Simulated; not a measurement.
No LXII, configuration [Kr] 4d5.

All-electron calculation, scalar-relativistic Kohn-Sham, PBE, spin-polarised, spherical densities, point nucleus; open shells are filled with parallel spins first (spin-orbit coupling, left out, can overturn this in heavy ions). Program: a radial shooting solver on a logarithmic mesh with Libxc functionals.

Energy parts (Ry):
total: -67174.9230
kinetic: 85018.7085
electron-nucleus: -163428.3962
Hartree: 12084.6244
exchange-correlation: -849.8597

Orbitals (lengths in bohr, moments of r in powers of bohr; r(max) is where P^2 peaks):
orbital  occ.  eigenvalue (Ry)    r(max)       <r^4>  <1/r>
1s up       1        -11319.80  0.006595   1.093e-07  151.4
1s down     1        -11319.79  0.006595   1.093e-07  151.4
2s up       1        -2414.375   0.04071  0.00001413  35.69
2s down     1        -2413.751   0.04070  0.00001413  35.70
2p up       3        -1968.841   0.03612  0.00001467  27.64
2p down     3        -1968.278   0.03611  0.00001466  27.64
3s up       1        -813.2116    0.1158   0.0004771  13.11
3s down     1        -812.8855    0.1158   0.0004762  13.11
3p up       3        -691.3939    0.1212   0.0006149  10.90
3p down     3        -691.0334    0.1213   0.0006129  10.91
3d up       5        -606.1864   0.09944   0.0004700  9.971
3d down     5        -605.6365   0.09951   0.0004688  9.970
4s up       1        -376.6813    0.2474    0.007064  6.210
4s down     1        -375.1136    0.2473    0.007076  6.211
4p up       3        -332.6405    0.2653    0.009392  5.395
4p down     3        -331.1013    0.2652    0.009429  5.390
4d up       5        -298.7927    0.2612    0.009711  4.980
4d down     0        -297.2460    0.2611    0.009762  4.977

The highest occupied level is 4d up at -4065.3 eV. Spin moment in Bohr magnetons: 5. For comparison, the ionisation energy in NIST's Atomic Spectra Database is 4045 eV (theoretical). In exact Kohn-Sham theory the highest level is minus the ionisation energy, but local and semilocal functionals leave it too shallow, through self-interaction and a potential that decays too fast; potentials with the right tail come closer. Summed over all electrons, <r^2> = 1.385 bohr^2, which gives a Langevin (diamagnetic) susceptibility term of -1.1 x 10^-6 cm^3/mol. The density falls to 0.001 e/bohr^3 at r = 0.75 bohr.

The calculation behind this took 0.15 s of wall time on one thread (processor not recorded).
